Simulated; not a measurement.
Consider the substitution at a C–C bond: `CCB(O)S` + `N=CCCl` → `C/N=C\CCl` + `CB(O)S`.

Isolated molecules relaxed with PBE0-D4/def2-TZVP; ΔE leaves out vibrations. CCSD(T)/CBS is the MP2 limit (def2-TZVPP, def2-QZVPP) plus CCSD(T) − MP2 in def2-TZVPP, frozen cores. DFT in def2-TZVPP. B3LYP here is the variant with VWN-RPA as its local correlation; programs differ in this. One conformer a species, not always the lowest.

```
             level  ΔE (kcal/mol)  difference from CCSD(T)/CBS
            PBE-D4            4.7                         -1.5
         r2SCAN-D4            5.3                         -0.9
           PBE0-D4            5.4                         -0.8
          B3LYP-D4            4.6                         -1.6
           ωB97X-V            5.9                         -0.3
           ωB97M-V            6.3                          0.1
            B2PLYP            5.1                         -1.1
               PBE            4.6                         -1.6
            r2SCAN            5.3                         -0.9
              PBE0            5.3                         -0.9
             B3LYP            4.3                         -1.9
     HF/def2-TZVPP            5.4                         -0.8
    MP2/def2-TZVPP            6.3                          0.1
SCS-MP2/def2-TZVPP            5.9                         -0.3
   CCSD/def2-TZVPP            6.3                          0.1
CCSD(T)/def2-TZVPP            6.2                          0.0
     HF/def2-QZVPP            5.3                         -0.9
    MP2/def2-QZVPP            6.3                          0.1
SCS-MP2/def2-QZVPP            5.9                         -0.3
      HF/CBS(def2)            5.3                         -0.9
     MP2/CBS(def2)            6.3                          0.1
    CCSD/CBS(def2)            6.3                          0.1
       CCSD(T)/CBS            6.2                            0
```

Largest T1 diagnostic among the species: 0.012.

In def2-TZVPP, CCSD(T) changes the Hartree–Fock value by +0.8 kcal/mol (the triples alone add −0.1 kcal/mol) and MP2 changes it by +0.9 kcal/mol. From PBE to PBE0 (25 % exact exchange), in def2-TZVPP and without D4, ΔE moves by +0.8 kcal/mol.

CCSD(T)/CBS has its own doubt, a few kJ/mol and more with outer-core shells, so smaller differences from it don't rank the levels.

Wall times of runs on species here (8 to 12 atoms): PBE-D4/def2-TZVPP single point (4 runs), 1.7 to 2.7 s each; B3LYP-D4/def2-TZVPP single point (4 runs), 2.9 to 5 s each; wB97X-V/def2-TZVPP single point (4 runs), 6 to 9 s each; wB97M-V/def2-TZVPP single point (4 runs), 6.5 to 12 s each; PBE0-D4/def2-TZVP relaxation (4 runs), 18 to 99 s each; CCSD(T)/def2-TZVPP single point (4 runs), 28 s to 3.1 min each. They ran on 2 to 4 threads of Arm Neoverse V1 (where recorded). Some hosts were shared, and the program was a development build.
